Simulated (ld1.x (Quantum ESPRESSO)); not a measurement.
# An odd input for ld1.x (Quantum ESPRESSO) 7.5 (polonium (Po))

Command:

```bash
ld1.x < Po.in > Po.out
```

Input:

```
&input
   title='Po', zed=84., rel=1, dft='PZ', iswitch=3,
   config='[Xe] 4f14 5d10 6s2 6p3.5',
   nld=3, rlderiv=1.95, eminld=-15.0, emaxld=5.0, deld=0.04
 /
 &inputp
   pseudotype=3, tm=.true., lloc=-1, rcloc=1.55,
   nlcc=.false.,
   which_augfun='PSQ', rmatch_augfun=0.80,
   file_pseudopw='Po.UPF', file_wfcaegen='ae.wfc', file_wfcncgen='nc.wfc', file_beta='beta', file_chi='chi', file_wfcusgen='us.wfc'
 /
6
5S  1  0   2.00   0.00  5.50  5.50  0.0
6S  2  0   2.00   0.00  1.05  1.15  0.0
5P  2  1   6.00   0.00  1.30  1.80  0.0
6P  3  1   3.50   0.00  1.30  1.80  0.0
5D  3  2  10.00   0.00  1.00  1.35  0.0
5D  3  2   0.00  -1.75  1.00  1.35  0.0
 &test
   configts(1)='5s2 5p6 5d10 6s2 6p3.5'
 /
```

This is an input that runs to its end, with one change: radius of 5S set to 5.50 bohr. The unchanged file is no sound one. The ghost test of this file was not conclusive. Its overlap operator is not positive definite in a basis up to 400 Ry (lowest eigenvalue s -1.11), so the file is unfit for use: the generalised eigenproblem breaks down once the basis is large enough, and its test numbers describe a broken file.

Question: How does the run end?

Answer: The program stops in the test that follows the generation: "chargeps: negative rho".

```
       Zero norm: self consistency problem; state:  3 (l=  2, j=0.0)
       Zero norm: self consistency problem; state:  4 (l=  0, j=0.0)
       Zero norm: self consistency problem; state:  1 (l=  0, j=0.0)
       Zero norm: self consistency problem; state:  3 (l=  2, j=0.0)
       Zero norm: self consistency problem; state:  4 (l=  0, j=0.0)
       Zero norm: self consistency problem; state:  1 (l=  0, j=0.0)
       Zero norm: self consistency problem; state:  4 (l=  0, j=0.0)
       Zero norm: self consistency problem; state:  1 (l=  0, j=0.0)
       Zero norm: self consistency problem; state:  4 (l=  0, j=0.0)
       Zero norm: self consistency problem; state:  1 (l=  0, j=0.0)
       Zero norm: self consistency problem; state:  1 (l=  0, j=0.0)
       Zero norm: self consistency problem; state:  2 (l=  1, j=0.0)
       Zero norm: self consistency problem; state:  3 (l=  2, j=0.0)

 %%%%%%%%%%%%%%%%%%%%%%%%%%%%%%%%%%%%%%%%%%%%%%%%%%%%%%%%%%%%%%%%%%%%%%%%%%%%%%
     Error in routine chargeps (1):
     negative rho
 %%%%%%%%%%%%%%%%%%%%%%%%%%%%%%%%%%%%%%%%%%%%%%%%%%%%%%%%%%%%%%%%%%%%%%%%%%%%%%

     stopping ...
```

Of two timed runs behind this (1 unconverged or failed), the shorter lasted 1.1 s of wall time and the longer 7.5 s, on one thread (processor not recorded).
